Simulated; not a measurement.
Values are calculated unless marked as measured or tabulated.
Initial-state core-level shifts of the dubnium ion Db+ when its valence configuration changes from [Rn] 5f14 6d2 7s2. Level of theory: Dirac Kohn-Sham, PBE, spin-unpolarised, spherical densities, finite nucleus; open shells are shared between the two j in proportion to 2j + 1; Fermi nuclear charge, rms radius 5.96 fm (estimated from 0.836 A^(1/3) + 0.57 fm) (a radial shooting solver on a logarithmic mesh with Libxc functionals). Shifts are changes of the shell-averaged eigenvalues in eV (positive: less bound); the change of the density at the nucleus, which sets a Mossbauer isomer shift, is in e/bohr^3, on a base of 1.878e+07.

[
 {"valence": "5f14 6d4", "1s": "+2.594", "2p": "+2.784", "4p": "+2.750", "6p": "+2.580", "density at nucleus": "-1442"},
 {"valence": "5f14 6d3 7s1", "1s": "+1.377", "2p": "+1.476", "4p": "+1.456", "6p": "+1.358", "density at nucleus": "-754"},
 {"valence": "5f13 6d2 7s2 7p1", "1s": "-10.257", "2p": "-10.707", "4p": "-11.081", "6p": "-6.469", "density at nucleus": "+710"},
 {"valence": "5f14 6d2.5 7s1 7p0.5", "1s": "-0.203", "2p": "-0.135", "4p": "-0.146", "6p": "-0.178", "density at nucleus": "-700"},
 {"valence": "5f14 6d2 7p2", "1s": "-3.586", "2p": "-3.518", "4p": "-3.516", "6p": "-3.406", "density at nucleus": "-1340"},
 {"valence": "5f12 6d4 7s2", "1s": "-13.630", "2p": "-14.387", "4p": "-15.222", "6p": "-6.156", "density at nucleus": "+1026"},
 {"valence": "5f12 6d4 7p2", "1s": "-17.194", "2p": "-17.871", "4p": "-18.716", "6p": "-9.542", "density at nucleus": "-512"},
 {"valence": "5f13 6d3 7s1 7p1", "1s": "-8.559", "2p": "-8.888", "4p": "-9.298", "6p": "-4.876", "density at nucleus": "-185"},
 {"valence": "5f14 6d2.5 7s1.5", "1s": "+0.708", "2p": "+0.759", "4p": "+0.748", "6p": "+0.695", "density at nucleus": "-386"}
]

Cost: 10 timed runs behind this took 0.19 to 0.22 s of wall time each (median 0.21 s), on one thread (processor not recorded).
